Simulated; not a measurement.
All-electron atom: Mt2+ in [Rn] 5f14 6d6 7s1 (not the ground configuration). All-electron calculation, scalar-relativistic Kohn-Sham, r2SCAN, spin-polarised, spherical densities, finite nucleus; open shells are filled with parallel spins first (spin-orbit coupling, left out, can overturn this in heavy ions); meta-GGA in the generalised Kohn-Sham scheme; Fermi nuclear charge, rms radius 6.02 fm (estimated from 0.836 A^(1/3) + 0.57 fm). Program: a radial shooting solver on a logarithmic mesh with Libxc functionals.

Normalised radial functions P(r) = r R(r), r in bohr:

r            6p up    7s up
0.0008504   0.0040   0.0492
0.001162    0.0064   0.0568
0.001587    0.0103   0.0642
0.002151    0.0163   0.0703
0.002939    0.0257   0.0737
0.004015    0.0402   0.0722
0.005485    0.0618   0.0625
0.007433    0.0913   0.0423
0.01016     0.1305   0.0085
0.01387     0.1748  -0.0363
0.0188      0.2101  -0.0804
0.02569     0.2126  -0.1049
0.03509     0.1457  -0.0800
0.04756    -0.0056   0.0038
0.06497    -0.2030   0.1117
0.08876    -0.2929   0.1385
0.1213     -0.1090   0.0052
0.1643      0.2572  -0.1736
0.2245      0.3859  -0.1385
0.3067     -0.0491   0.1502
0.4157     -0.5492   0.2625
0.5679     -0.3299  -0.0718
0.7759      0.5124  -0.4060
1.052       1.0465  -0.2063
1.437       0.9033   0.3732
1.962       0.4512   0.7585
2.681       0.1323   0.6716
3.634       0.0214   0.3419
4.964       0.0013   0.0930
6.782       0.0000   0.0120

6p up: eigenvalue -72.774 eV, 4 radial nodes at r = 0.0471, 0.133, 0.299, 0.648 bohr, <r> = 1.26 bohr, 90 % of the charge inside 1.81 bohr. 7s up: eigenvalue -26.408 eV, 6 radial nodes at r = 0.0108, 0.0470, 0.122, 0.264, 0.541, 1.18 bohr, <r> = 2.37 bohr, 90 % of the charge inside 3.37 bohr.

Time and hardware: the run behind this took 0.42 s of wall time on one thread (processor not recorded).
